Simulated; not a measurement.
Reactions of B2H6OSi (`OBB[SiH3]`).

Gas-phase electronic energies from the program, PBE0-D4/def2-TZVP geometries. CCSD(T)/CBS adds triple-zeta CCSD(T) − MP2 to the extrapolated MP2 energy (def2 sets, frozen cores). This one scheme is used for every species, atoms too. No spin–orbit coupling; open shells (•) take unrestricted orbitals. Spin–orbit coupling would lower the free atoms: a little for B, O, Si. Bonds to Ga, Ge, Ti are less sure, by a few kJ/mol each and by 10 to 20 or more in all where they break to atoms, as the def2 sets lack core-valence functions. Scalar relativity is left out up to krypton. One conformer a species, not always the lowest.

(1) Order these by ΔE at CCSD(T)/CBS, lowest first. (Best estimate.)
A. `OBB[SiH3]` + `CC[O][Ti]([F])([O]CC)[O]CC` → `FBB[SiH3]` + `CC[O][Ti]([OH])([O]CC)[O]CC`
B. `OBB[SiH3]` + `CN(C)B(O)F` → `CN(C)B[SiH3]` + `OBB(O)F`
C. `OBB[SiH3]` + `C[SiH2][SiH](C)F` → `C[SiH2]BO` + `C[SiH](F)B[SiH3]`
D. `OBB[SiH3]` + `O[CH2][GeH3]` → `O[CH]([SiH3])[GeH3]` + `BBO`
E. `OBB[SiH3]` + `[NH2][GaH2]` → `[NH2][GaH][BH][SiH3]` + `BO`
F. `OBB[SiH3]` + `C=C(F)CCl` → `C=C(F)B[SiH3]` + `OBCCl`
G. `OBB[SiH3]` + HCl → `[SiH3]BCl` + `BO`
H. `OBB[SiH3]` → 2 B• + 6 H• + O• + Si•

Largest T1 diagnostic: 0.020, for `CC[O][Ti]([F])([O]CC)[O]CC`.

Answers

(1) G (-1.13 eV), F (-0.91 eV), B (-0.54 eV), E (-0.12 eV), D (+0.02 eV), C (+0.20 eV), A (+0.62 eV), H (+34.94 eV).

Wall-clock times of runs on species here: PBE0-D4/def2-TZVP vibrational analysis (17 runs), 1.5 s to 6.2 min each. They ran on 2 to 4 threads of various AMD EPYC, Arm Neoverse and Intel Xeon processors (where recorded), plus one NVIDIA H100 GPU for one of the runs. Some shared hosts and GPUs; development build.
